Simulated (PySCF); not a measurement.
CHF₂, charge +1, singlet, at a GFN2-xTB geometry (a state made from the parent by changing its charge). Base run: DF-M062X/def2-SV(P) (PySCF).

Here is a job for PySCF.
```python
from pyscf import gto, scf, dft

mol = gto.Mole()
mol.atom = '''
    F    -1.06087952   -0.20191152    0.01085310
    C     0.00896710    0.41830379    0.00407510
    F     1.05125768   -0.24693495   -0.01522574
    H     0.03279394    1.52979547    0.01490321
'''
mol.basis = 'def2-sv(p)'
mol.charge = 1
mol.verbose = 4
mol.build()

mf = dft.RKS(mol)
mf.xc = 'm062x'
mf = mf.density_fit(auxbasis='def2-universal-jkfit')
mf.kernel()
```

Each row names what was changed in the base input (with any setting that the change needs).

```csv
change,basis functions,E (Eh),HOMO (eV),HOMO-LUMO gap (eV),core-seconds (rough)
base,44,-237.72419,-23.35,13.45,5
basis = 3-21G,29,-236.58047,-23.31,13.06,2
basis = pcseg-0,29,-237.18301,-23.78,13.17,2
basis = 6-31G*,44,-237.90439,-23.16,13.47,3
basis = def2-SVP,47,-237.72684,-23.33,13.42,3
basis = cc-pVDZ,47,-237.92929,-23.17,13.40,4
basis = pcseg-1,47,-237.86402,-23.39,13.50,3
basis = 6-31G**,47,-237.90606,-23.14,13.45,4
basis = 6-31+G*,56,-237.90929,-23.32,13.41,3
basis = def2-TZVP,99,-238.01469,-23.29,13.44,8
basis = pcseg-2,104,-238.01173,-23.28,13.43,8
basis = def2-QZVPP,201,-238.03132,-23.31,13.42,20
basis = def2-QZVP,201,-238.03132,-23.31,13.42,20
```

Totals compare only among sets that treat the same electrons; sets with core potentials leave the core out.
